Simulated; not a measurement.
The geometry has C3v symmetry (within 0.05 Å) and had no frequency check at the DFT level, so a distortion to lower symmetry isn't ruled out.

Species: B22P22H42 nanodot (charge 0, multiplicity 1).

All values below come from PBE-D3(BJ)/def2-SVP run with an electronic-structure code. No frequencies were computed at this level.

Input:
```yaml
crystal:
  periodic: [false, false, false]
  atoms:
    - { symbol: B, position_ang: [-0.562865, -0.564091, -0.57412] }
    - { symbol: P, position_ang: [0.584661, 0.546449, 0.538773] }
    - { symbol: P, position_ang: [-1.742059, -1.712558, 0.530855] }
    - { symbol: P, position_ang: [-1.734401, 0.529833, -1.704101] }
    - { symbol: B, position_ang: [-0.57799, 1.7199, 1.676586] }
    - { symbol: P, position_ang: [0.560088, -1.711162, -1.727442] }
    - { symbol: B, position_ang: [1.699426, -0.575252, 1.685383] }
    - { symbol: B, position_ang: [1.714047, 1.684372, -0.560742] }
    - { symbol: B, position_ang: [-2.857316, -0.546614, 1.669484] }
    - { symbol: B, position_ang: [-2.853096, 1.69308, -0.570418] }
    - { symbol: P, position_ang: [-1.732877, 0.54512, 2.84578] }
    - { symbol: P, position_ang: [-1.703936, 2.7897, 0.566063] }
    - { symbol: B, position_ang: [-0.576561, -2.851653, 1.704272] }
    - { symbol: B, position_ang: [-0.552328, 1.714618, -2.827224] }
    - { symbol: P, position_ang: [0.576907, -1.693682, 2.824115] }
    - { symbol: P, position_ang: [0.575376, 2.819349, -1.727695] }
    - { symbol: B, position_ang: [1.710752, -2.851269, -0.551072] }
    - { symbol: B, position_ang: [1.661516, -0.557982, -2.853722] }
    - { symbol: P, position_ang: [2.837626, -1.701674, 0.578678] }
    - { symbol: P, position_ang: [2.82534, 0.542587, -1.699658] }
    - { symbol: P, position_ang: [-3.97072, 0.577898, 0.570443] }
    - { symbol: B, position_ang: [-2.864706, -2.864423, -0.569903] }
    - { symbol: B, position_ang: [-2.817684, -0.567873, -2.839999] }
    - { symbol: B, position_ang: [-0.56024, -2.856464, -2.843562] }
    - { symbol: B, position_ang: [-0.570651, -0.532139, 3.974966] }
    - { symbol: B, position_ang: [-0.553022, 3.952579, -0.574006] }
    - { symbol: P, position_ang: [0.549422, -4.000607, 0.55864] }
    - { symbol: P, position_ang: [0.55557, 0.537783, -3.959744] }
    - { symbol: P, position_ang: [0.575663, 2.829905, 2.820032] }
    - { symbol: P, position_ang: [2.837387, 0.568303, 2.855653] }
    - { symbol: P, position_ang: [2.879956, 2.830947, 0.542201] }
    - { symbol: B, position_ang: [3.970379, -0.572682, -0.56267] }
    - { symbol: P, position_ang: [-3.964083, -1.703512, -1.720959] }
    - { symbol: P, position_ang: [-1.683499, -3.992566, -1.678245] }
    - { symbol: P, position_ang: [-1.746619, -1.714306, -3.967305] }
    - { symbol: B, position_ang: [1.683315, 1.688799, 3.946503] }
    - { symbol: B, position_ang: [1.688162, 3.926491, 1.740894] }
    - { symbol: B, position_ang: [3.949889, 1.68803, 1.671338] }
    - { symbol: B, position_ang: [-5.132254, -0.558259, -0.566272] }
    - { symbol: B, position_ang: [-0.568023, -5.097992, -0.577406] }
    - { symbol: B, position_ang: [-0.556592, -0.563772, -5.102006] }
    - { symbol: P, position_ang: [0.596049, 0.58614, 5.117796] }
    - { symbol: P, position_ang: [0.562141, 5.087223, 0.547578] }
    - { symbol: P, position_ang: [5.10816, 0.548995, 0.572727] }
    - { symbol: H, position_ang: [-3.535399, -1.245616, 2.369732] }
    - { symbol: H, position_ang: [-3.497225, 2.363542, -1.256699] }
    - { symbol: H, position_ang: [-2.499955, 1.428223, 3.659458] }
    - { symbol: H, position_ang: [-2.481419, 3.630025, 1.396289] }
    - { symbol: H, position_ang: [-1.267584, -3.519671, 2.372273] }
    - { symbol: H, position_ang: [-1.242168, 2.357198, -3.560607] }
    - { symbol: H, position_ang: [1.375882, -2.51788, 3.609351] }
    - { symbol: H, position_ang: [1.373226, 3.651848, -2.564609] }
    - { symbol: H, position_ang: [2.37119, -3.531168, -1.259821] }
    - { symbol: H, position_ang: [2.351343, -1.307117, -3.527146] }
    - { symbol: H, position_ang: [3.693231, -2.529122, 1.362958] }
    - { symbol: H, position_ang: [3.643549, 1.369884, -2.523352] }
    - { symbol: H, position_ang: [-4.765424, 1.399068, 1.405953] }
    - { symbol: H, position_ang: [-3.511497, -3.511801, 0.103953] }
    - { symbol: H, position_ang: [-3.54537, 0.088509, -3.526694] }
    - { symbol: H, position_ang: [0.087751, -3.538961, -3.547974] }
    - { symbol: H, position_ang: [-1.274367, -1.256054, 4.652957] }
    - { symbol: H, position_ang: [-1.243905, 4.617145, -1.29891] }
    - { symbol: H, position_ang: [1.404201, -4.798121, 1.372287] }
    - { symbol: H, position_ang: [1.370464, 1.35843, -4.800539] }
    - { symbol: H, position_ang: [-0.264457, 3.649233, 3.633517] }
    - { symbol: H, position_ang: [3.630493, -0.294378, 3.716315] }
    - { symbol: H, position_ang: [3.673261, 3.668496, -0.261933] }
    - { symbol: H, position_ang: [4.631603, -1.228696, -1.25628] }
    - { symbol: H, position_ang: [-4.782066, -2.522523, -2.515715] }
    - { symbol: H, position_ang: [-2.51715, -4.777676, -2.510403] }
    - { symbol: H, position_ang: [-2.517782, -2.490698, -4.803093] }
    - { symbol: H, position_ang: [2.364741, 2.417846, 4.645722] }
    - { symbol: H, position_ang: [2.421272, 4.661934, 2.356862] }
    - { symbol: H, position_ang: [4.645907, 2.369199, 2.373193] }
    - { symbol: H, position_ang: [-5.805194, 0.149047, -1.291847] }
    - { symbol: H, position_ang: [-5.808301, -1.260946, 0.102746] }
    - { symbol: H, position_ang: [0.096796, -5.769211, -1.279619] }
    - { symbol: H, position_ang: [-1.265552, -5.800485, 0.133134] }
    - { symbol: H, position_ang: [0.105958, -1.281455, -5.80775] }
    - { symbol: H, position_ang: [-1.248209, 0.112673, -5.805746] }
    - { symbol: H, position_ang: [-0.268578, 1.350914, 5.990381] }
    - { symbol: H, position_ang: [1.396221, -0.268504, 5.952272] }
    - { symbol: H, position_ang: [-0.214146, 5.946665, 1.394832] }
    - { symbol: H, position_ang: [1.374396, 5.916069, -0.279484] }
    - { symbol: H, position_ang: [5.925878, -0.262125, 1.370007] }
    - { symbol: H, position_ang: [5.897939, 1.380428, -0.240083] }
basis:
  gaussian: { orbitals: def2-svp }
hamiltonian:
  xc: pbe
  dispersion: d3bj
relax:
  max_steps: 150
  f_tol: 0.02
scf:
  lower_state_search: "off"
```

Output:

```
Functional definition: PBE
these checks for a lower state are left out or cut short: stability, starts, cluster_reference, orbital_swaps, neighbouring_geometries, increment
10378 factors; their error is unknown
mean field evaluation 1: about -219698.1366 eV, gradient 1.2e2 eV
mean field evaluation 2: about -218660.5615 eV, gradient 4.9e2 eV
mean field evaluation 4: about -219736.3736 eV, gradient 5.7e1 eV
mean field evaluation 8: about -219746.8885 eV, gradient 2.4e0 eV
mean field evaluation 16: about -219746.6997 eV, gradient 3.3e-2 eV
mean field -219746.69972822 eV, -8075.5422653494 hartree, gradient 7.8e-6 eV, S^2 0.000000; 0 other end points of the search recorded, 0 dependent functions left out
reference -219746.69982669 eV, -8075.5422689679 hartree; 241, 241 occupied and 673, 673 virtual orbitals, 10378 factors
relax step   1: F+E_penalty+E_count = -219754.98701400 eV  Δ(F+E_penalty+E_count) = +0.000e0 eV  max|allowed force component| = 2.496e0 eV/Å  Δτ_max = 0.0000 Å  (25 SCF iters, accepted)
these checks for a lower state are left out or cut short: stability, starts, cluster_reference, orbital_swaps, neighbouring_geometries, increment
10378 factors; their error is unknown
mean field evaluation 32: about -219748.3037 eV, gradient 4.9e-2 eV
mean field -219748.09016316 eV, -8075.5933628908 hartree, gradient 4.1e-6 eV, S^2 0.000000; 0 other end points of the search recorded, 0 dependent functions left out
reference -219748.09026134 eV, -8075.5933664987 hartree; 241, 241 occupied and 673, 673 virtual orbitals, 10378 factors
relax step   2: F+E_penalty+E_count = -219756.39331540 eV  Δ(F+E_penalty+E_count) = -1.406e0 eV  max|allowed force component| = 8.976e-1 eV/Å  Δτ_max = 0.1678 Å  (26 SCF iters, accepted)
these checks for a lower state are left out or cut short: stability, starts, cluster_reference, orbital_swaps, neighbouring_geometries, increment
10378 factors; their error is unknown
mean field -219748.71329424 eV, -8075.6162625358 hartree, gradient 5.2e-6 eV, S^2 0.000000; 0 other end points of the search recorded, 0 dependent functions left out
reference -219748.71339194 eV, -8075.6162661261 hartree; 241, 241 occupied and 673, 673 virtual orbitals, 10378 factors
relax step   3: F+E_penalty+E_count = -219757.01479341 eV  Δ(F+E_penalty+E_count) = -6.215e-1 eV  max|allowed force component| = 9.730e-2 eV/Å  Δτ_max = 0.1112 Å  (21 SCF iters, accepted)
these checks for a lower state are left out or cut short: stability, starts, cluster_reference, orbital_swaps, neighbouring_geometries, increment
10378 factors; their error is unknown
mean field -219748.72849908 eV, -8075.6168213032 hartree, gradient 3.8e-6 eV, S^2 0.000000; 0 other end points of the search recorded, 0 dependent functions left out
reference -219748.72859678 eV, -8075.6168248936 hartree; 241, 241 occupied and 673, 673 virtual orbitals, 10378 factors
relax step   4: F+E_penalty+E_count = -219757.02478682 eV  Δ(F+E_penalty+E_count) = -9.993e-3 eV  max|allowed force component| = 6.592e-2 eV/Å  Δτ_max = 0.0321 Å  (21 SCF iters, accepted)
these checks for a lower state are left out or cut short: stability, starts, cluster_reference, orbital_swaps, neighbouring_geometries, increment
10378 factors; their error is unknown
mean field -219748.73236890 eV, -8075.6169635166 hartree, gradient 3.9e-6 eV, S^2 0.000000; 0 other end points of the search recorded, 0 dependent functions left out
reference -219748.73246664 eV, -8075.6169671082 hartree; 241, 241 occupied and 673, 673 virtual orbitals, 10378 factors
relax step   5: F+E_penalty+E_count = -219757.02725320 eV  Δ(F+E_penalty+E_count) = -2.466e-3 eV  max|allowed force component| = 6.608e-3 eV/Å  Δτ_max = 0.0172 Å  (22 SCF iters, accepted)
Total energy: -219757.02735093 eV, -8075.9217984836 hartree
Atom 0 at    -0.589134    -0.591444    -0.590462 Å, force     0.000462     0.000229    -0.000085 eV/Å
Atom 1 at     0.554235     0.549504     0.550000 Å, force     0.001012     0.001347     0.001547 eV/Å
Atom 2 at    -1.727637    -1.725073     0.565966 Å, force     0.001070     0.000568    -0.000541 eV/Å
Atom 3 at    -1.723953     0.564365    -1.728529 Å, force     0.000890     0.000541     0.001218 eV/Å
Atom 4 at    -0.576528     1.710136     1.706460 Å, force    -0.002199    -0.001589    -0.002149 eV/Å
Atom 5 at     0.564016    -1.731398    -1.725955 Å, force     0.000052     0.001440     0.001576 eV/Å
Atom 6 at     1.709855    -0.583852     1.709044 Å, force    -0.001137    -0.001548    -0.001943 eV/Å
Atom 7 at     1.713818     1.704226    -0.583804 Å, force    -0.001469    -0.001558    -0.001589 eV/Å
Atom 8 at    -2.877279    -0.582246     1.692958 Å, force    -0.001320    -0.002184    -0.001707 eV/Å
Atom 9 at    -2.873763     1.695396    -0.589692 Å, force     0.000996    -0.001209    -0.002937 eV/Å
Atom 10 at    -1.696828     0.515715     2.791371 Å, force     0.001830    -0.000011    -0.000861 eV/Å
Atom 11 at    -1.693206     2.794087     0.507832 Å, force     0.001772     0.000120    -0.000827 eV/Å
Atom 12 at    -0.589927    -2.877491     1.695367 Å, force    -0.001459     0.000140    -0.001007 eV/Å
Atom 13 at    -0.582061     1.689377    -2.881126 Å, force    -0.002565    -0.001250    -0.000300 eV/Å
Atom 14 at     0.510722    -1.699348     2.793796 Å, force    -0.000807     0.001873     0.000778 eV/Å
Atom 15 at     0.518254     2.788431    -1.703540 Å, force    -0.001802     0.001302     0.002273 eV/Å
Atom 16 at     1.690276    -2.883498    -0.584593 Å, force    -0.000335    -0.000394    -0.001965 eV/Å
Atom 17 at     1.694226    -0.594395    -2.878451 Å, force    -0.001017    -0.003427    -0.001363 eV/Å
Atom 18 at     2.791603    -1.705402     0.513030 Å, force    -0.000146     0.001216    -0.000543 eV/Å
Atom 19 at     2.795394     0.503721    -1.700858 Å, force    -0.000537     0.000181     0.003173 eV/Å
Atom 20 at    -3.983800     0.519996     0.513338 Å, force     0.002628     0.000961    -0.000014 eV/Å
Atom 21 at    -2.869406    -2.864453    -0.576791 Å, force    -0.001347    -0.000896    -0.001590 eV/Å
Atom 22 at    -2.865583    -0.578982    -2.867470 Å, force    -0.001170    -0.001203    -0.000765 eV/Å
Atom 23 at    -0.581667    -2.870608    -2.864977 Å, force    -0.000908    -0.000915    -0.000791 eV/Å
Atom 24 at    -0.591514    -0.588941     3.982777 Å, force     0.000224    -0.000282    -0.003550 eV/Å
Atom 25 at    -0.584469     3.981344    -0.597772 Å, force     0.001170    -0.003603    -0.000047 eV/Å
Atom 26 at     0.510184    -3.988757     0.518319 Å, force    -0.000082     0.002796    -0.000373 eV/Å
Atom 27 at     0.517972     0.508253    -3.988057 Å, force     0.000334     0.001112     0.003393 eV/Å
Atom 28 at     0.609674     2.810209     2.805826 Å, force    -0.006608    -0.001957    -0.001650 eV/Å
Atom 29 at     2.812200     0.600683     2.808154 Å, force    -0.001070    -0.005223    -0.001099 eV/Å
Atom 30 at     2.815679     2.804514     0.600091 Å, force    -0.002193    -0.000685    -0.005154 eV/Å
Atom 31 at     3.983602    -0.601329    -0.592280 Å, force    -0.002703     0.000564    -0.000088 eV/Å
Atom 32 at    -3.967613    -1.660735    -1.663232 Å, force    -0.000424    -0.000182     0.000806 eV/Å
Atom 33 at    -1.668343    -3.967921    -1.660793 Å, force     0.001957    -0.001185     0.001373 eV/Å
Atom 34 at    -1.664320    -1.666884    -3.966637 Å, force     0.001704     0.002213    -0.000160 eV/Å
Atom 35 at     1.733055     1.728764     4.000385 Å, force     0.001169     0.000520    -0.002105 eV/Å
Atom 36 at     1.736329     4.000967     1.723592 Å, force     0.000750    -0.002292     0.000171 eV/Å
Atom 37 at     4.007444     1.722748     1.726059 Å, force    -0.002989     0.000526     0.001498 eV/Å
Atom 38 at    -5.184563    -0.571914    -0.579565 Å, force    -0.002316    -0.003247    -0.002380 eV/Å
Atom 39 at    -0.583706    -5.187140    -0.575350 Å, force    -0.001886    -0.002011    -0.001434 eV/Å
Atom 40 at    -0.576969    -0.584494    -5.186109 Å, force    -0.003256    -0.004027    -0.000939 eV/Å
Atom 41 at     0.563151     0.561972     5.032207 Å, force     0.000282     0.000787    -0.001022 eV/Å
Atom 42 at     0.569652     5.031970     0.552647 Å, force     0.000419    -0.001178     0.000312 eV/Å
Atom 43 at     5.036000     0.551287     0.557997 Å, force    -0.000182     0.000921     0.000161 eV/Å
Atom 44 at    -3.550939    -1.280563     2.435581 Å, force     0.000248     0.001015     0.000699 eV/Å
Atom 45 at    -3.545278     2.437775    -1.290364 Å, force     0.000632     0.000334     0.001177 eV/Å
Atom 46 at    -2.464176     1.382989     3.641811 Å, force    -0.000143     0.000141     0.001027 eV/Å
Atom 47 at    -2.460492     3.647983     1.371721 Å, force    -0.000513     0.000794     0.000968 eV/Å
Atom 48 at    -1.291548    -3.547988     2.437757 Å, force     0.001246     0.000307     0.000443 eV/Å
Atom 49 at    -1.280765     2.431742    -3.554682 Å, force     0.000419     0.000127     0.000500 eV/Å
Atom 50 at     1.374740    -2.468040     3.646404 Å, force    -0.000225    -0.000694     0.000034 eV/Å
Atom 51 at     1.384626     3.637994    -2.472907 Å, force     0.000382     0.000460    -0.000369 eV/Å
Atom 52 at     2.431265    -3.558107    -1.283787 Å, force     0.000294     0.001158     0.001085 eV/Å
Atom 53 at     2.435337    -1.296464    -3.549916 Å, force     0.000143     0.001202     0.000111 eV/Å
Atom 54 at     3.641765    -2.474515     1.379089 Å, force     0.000416     0.000514    -0.000140 eV/Å
Atom 55 at     3.648602     1.366559    -2.470150 Å, force     0.000777     0.000180    -0.000329 eV/Å
Atom 56 at    -4.761233     1.374724     1.364419 Å, force     0.001297     0.000781     0.001791 eV/Å
Atom 57 at    -3.558476    -3.550010     0.165594 Å, force     0.001091     0.000654     0.000251 eV/Å
Atom 58 at    -3.552397     0.162673    -3.556035 Å, force     0.001061     0.001394     0.001273 eV/Å
Atom 59 at     0.159119    -3.560117    -3.551769 Å, force     0.000987     0.000732     0.001067 eV/Å
Atom 60 at    -1.290721    -1.284944     4.699527 Å, force    -0.001831    -0.001741     0.001314 eV/Å
Atom 61 at    -1.281861     4.696956    -1.296778 Å, force    -0.000926     0.002001    -0.001334 eV/Å
Atom 62 at     1.361219    -4.767819     1.371602 Å, force     0.001153     0.000724     0.000947 eV/Å
Atom 63 at     1.371936     1.358858    -4.766846 Å, force     0.001125     0.000597    -0.000052 eV/Å
Atom 64 at    -0.196763     3.650400     3.643515 Å, force    -0.001765     0.002000     0.001489 eV/Å
Atom 65 at     3.649624    -0.206743     3.647661 Å, force     0.001496    -0.002359     0.001385 eV/Å
Atom 66 at     3.655523     3.641352    -0.207528 Å, force     0.002282     0.000796    -0.003371 eV/Å
Atom 67 at     4.698374    -1.301328    -1.289578 Å, force     0.001182    -0.001058    -0.001319 eV/Å
Atom 68 at    -4.774537    -2.497768    -2.499813 Å, force     0.000039    -0.000034     0.000278 eV/Å
Atom 69 at    -2.506973    -4.773092    -2.497454 Å, force    -0.000310     0.000347     0.000218 eV/Å
Atom 70 at    -2.502743    -2.503534    -4.771967 Å, force    -0.000705    -0.000650     0.000468 eV/Å
Atom 71 at     2.438385     2.432531     4.703309 Å, force     0.002926     0.002575     0.000317 eV/Å
Atom 72 at     2.441539     4.704457     2.426923 Å, force     0.002917     0.000004     0.002648 eV/Å
Atom 73 at     4.712373     2.426347     2.429563 Å, force     0.000453     0.002548     0.002497 eV/Å
Atom 74 at    -5.831368     0.177045    -1.302170 Å, force     0.001010     0.001645     0.001272 eV/Å
Atom 75 at    -5.835892    -1.291206     0.168609 Å, force     0.001229     0.000705     0.002179 eV/Å
Atom 76 at     0.165128    -5.835225    -1.296940 Å, force     0.000699     0.000051     0.000631 eV/Å
Atom 77 at    -1.304828    -5.837117     0.172211 Å, force    -0.000257     0.001136     0.001493 eV/Å
Atom 78 at     0.169997    -1.308055    -5.833969 Å, force     0.002850     0.000510    -0.000597 eV/Å
Atom 79 at    -1.297325     0.163767    -5.836044 Å, force     0.000734     0.002717    -0.000621 eV/Å
Atom 80 at    -0.189207     1.357053     5.953104 Å, force     0.000732    -0.000398     0.000357 eV/Å
Atom 81 at     1.357275    -0.193698     5.951229 Å, force    -0.000867     0.001195     0.000953 eV/Å
Atom 82 at    -0.182515     5.955680     1.344683 Å, force     0.000602    -0.000242    -0.000684 eV/Å
Atom 83 at     1.365909     5.948350    -0.204017 Å, force    -0.000187     0.000458     0.001920 eV/Å
Atom 84 at     5.956554    -0.202493     1.352197 Å, force    -0.000399     0.000992    -0.000708 eV/Å
Atom 85 at     5.955538     1.343965    -0.198588 Å, force     0.000919    -0.000916     0.001429 eV/Å
Dipole moment:     2.688034     2.682634     2.681757 e Å
Checks for a lower state left out: stability, starts, cluster_reference, orbital_swaps, neighbouring_geometries, increment
```

Cost: around 25 core-minutes (rough).
